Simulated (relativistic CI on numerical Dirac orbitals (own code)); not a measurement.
**Cf3+: computed level list**

Computed by Dirac-Coulomb-Breit CI, KLI orbitals optimised for each configuration, QED by a radiative potential, valence Slater integrals scaled by 0.85 (own radial code, finite nucleus).

Configurations in the expansion (outside the closed core [Rn]): 5f9.

The lowest level is 5f9 6H°_15/2, with 70 % of that term; Hund's rules for 5f9 give 6H° with J = 15/2, in agreement.

```tsv
No.	Configuration	Term	J	E (cm⁻¹)	%	Next component (%)	Lifetime (s)	jj configuration (%)
1	5f9	6H°	15/2	0.0	70	24 4I°		5f7/2^3 (61)
2	5f9	4F°	9/2	7547.9	40	30 6F°		5f7/2^3 (70)
3	5f9	6F°	11/2	7600.3	40	28 4G°	1.13e+03	5f7/2^3 (55)
4	5f9	6H°	13/2	7860.5	83	13 4I°	4.61e-02	5f5/2^5 5f7/2^4 (72)
5	5f9	6H°	11/2	11894.4	42	39 6F°	1.94e-01	5f5/2^5 5f7/2^4 (62)
6	5f9	6H°	9/2	13249.8	50	22 6F°	9.12e-02	5f5/2^5 5f7/2^4 (66)
7	5f9	4D°	3/2	13498.5	32	26 6F°		5f7/2^3 (73)
8	5f9	6F°	7/2	14101.2	53	24 4F°	6.88e-02	5f5/2^5 5f7/2^4 (75)
9	5f9	6H°	7/2	14984.7	48	22 4G°	1.08e+00	5f5/2^4 5f7/2^5 (37)
10	5f9	2K°	15/2	15757.7	26	18 6H°	2.34e-02	5f5/2^5 5f7/2^4 (52)
11	5f9	6H°	5/2	16086.4	36	21 4G°	1.71e+00	5f5/2^5 5f7/2^4 (34)
12	5f9	6F°	5/2	17129.9	49	19 6H°	3.87e-01	5f5/2^5 5f7/2^4 (59)
13	5f9	6F°	1/2	17697.6	55	37 4D°	1.68e-01	5f5/2^5 5f7/2^4 (75)
14	5f9	4K°	17/2	20515.3	47	25 4L°	1.52e-01	5f5/2^5 5f7/2^4 (98)
15	5f9	4M°	21/2	21263.6	76	21 2N°		5f5/2^5 5f7/2^4 (86)
16	5f9	4L°	19/2	21919.9	52	30 4M°	2.61e+01	5f5/2^5 5f7/2^4 (90)
17	5f9	6F°	9/2	22535.1	36	28 6H°	1.62e-02	5f5/2^4 5f7/2^5 (61)
18	5f9	4G°	11/2	22740.7	44	31 6H°	1.05e-02	5f5/2^4 5f7/2^5 (58)
19	5f9	4I°	13/2	23395.1	33	25 4K°	2.43e-02	5f5/2^5 5f7/2^4 (74)
20	5f9	4P°	5/2	23528.8	39	28 6P°	7.68e-02	5f5/2^5 5f7/2^4 (45)
21	5f9	6F°	3/2	24261.7	44	24 4P°	3.50e-02	5f5/2^4 5f7/2^5 (40)
22	5f9	4D°	7/2	24996.5	35	20 6P°	3.01e-02	5f5/2^5 5f7/2^4 (42)
23	5f9	4I°	11/2	25558.2	35	18 2H°	3.09e-02	5f5/2^5 5f7/2^4 (58)
24	5f9	4F°	9/2	26953.6	25	21 2H°	2.35e-02	5f5/2^5 5f7/2^4 (64)
25	5f9	4M°	15/2	27538.5	30	23 2L°		5f5/2^4 5f7/2^5 (50)
26	5f9	4I°	9/2	28584.7	37	22 2H°		5f5/2^5 5f7/2^4 (67)
27	5f9	4I°	15/2	28848.2	29	20 4L°		5f5/2^4 5f7/2^5 (59)
28	5f9	4F°	3/2	29475.7	30	26 2D°		5f5/2^5 5f7/2^4 (63)
29	5f9	4G°	7/2	29732.3	34	17 4H°		5f5/2^5 5f7/2^4 (64)
30	5f9	4D°	5/2	29813.3	36	29 4F°		5f5/2^4 5f7/2^5 (60)
```

Energies count from the lowest computed level; ° marks odd parity; lifetimes are radiative, by E1, M1, E2, M2 decay to levels of this space only; some are left blank where a channel outside the calculation adds to the decay or the decay crosses a small, uncertain gap. Filled j subshells are mostly left out of the jj labels.

The mean weight of the leading LS term, summed over parents, in these 30 levels is 43 %, and that of the leading jj configuration (from the same eigenvectors) 62 %, so jj coupling describes them better and the LS labels are nominal.

One configuration and one scale for all Slater integrals: terms of lower spin can come out thousands of cm⁻¹ low, and their order can be wrong.

LS names give the leading component of a level, which can be under half, so a name can repeat, a term be missing and a line seem to break the LS rules.

The run behind this took 0.19 s of wall time on one thread (processor not recorded).
